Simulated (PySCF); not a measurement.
Members of one family of related compounds. Method: PySCF, TDDFT CAM-B3LYP/def2-SVPD, vertical, gas phase, core orbitals frozen in the response. Geometries: GFN2-xTB; one conformer of each isolated species. Triplets are in the Tamm–Dancoff approximation.

Question: Rank by computed lowest triplet energy, lowest first.
A. `CN(C)C(=S)C(F)F`
B. `C(=S)(N(C)C)C#CC`
C. `C/N=C/C(=S)N(C)C`
D. `CN(C(CO)=S)C`

Answer: C (2.46 eV), B (2.64 eV), A (2.89 eV), D (3.41 eV).

| SMILES | T1 (eV) | S1 (eV) | HOMO (eV) | f (S1) | gap (eV) | S1 mainly |
| --- | --- | --- | --- | --- | --- | --- |
| C/N=C/C(=S)N(C)C | 2.46 | 2.77 | -7.38 | 0.001 | 6.44 | H→L (97%) |
| CC#CC(=S)N(C)C | 2.64 | 2.92 | -7.09 | 0.000 | 6.67 | H→L (98%) |
| CN(C)C(=S)C(F)F | 2.89 | 3.27 | -7.84 | 0.000 | 7.33 | H→L (98%) |
| CN(C)C(=S)CO | 3.41 | 3.93 | -7.84 | 0.000 | 7.95 | H→L (98%) |

H and L stand for HOMO and LUMO.

- `C/N=C/C(=S)N(C)C`: Löwdin shares by element: HOMO sulfur 74%, carbon 10% or more (atoms not listed hold the other 17%); LUMO carbon 36% or more, sulfur 22%, nitrogen 21% or more (atoms not listed hold the other 21%).
- `CC#CC(=S)N(C)C`: Löwdin shares by element: HOMO sulfur 70%, carbon 20% or more; LUMO carbon 40% or more, sulfur 24%, nitrogen 13% (atoms not listed hold the other 23%).
- `CN(C)C(=S)C(F)F`: S1 has the pattern of n→π* at C=S.
- `CN(C)C(=S)CO`: S1 has the pattern of n→π* at C=S.

Timing: 4 timed runs behind this (TDDFT CAM-B3LYP/def2-SVPD; inputs of 15 to 18 atoms) took 67 s to 1.7 min of wall time each, on one thread of Arm Neoverse N1 (where recorded). Some hosts were shared with other jobs.
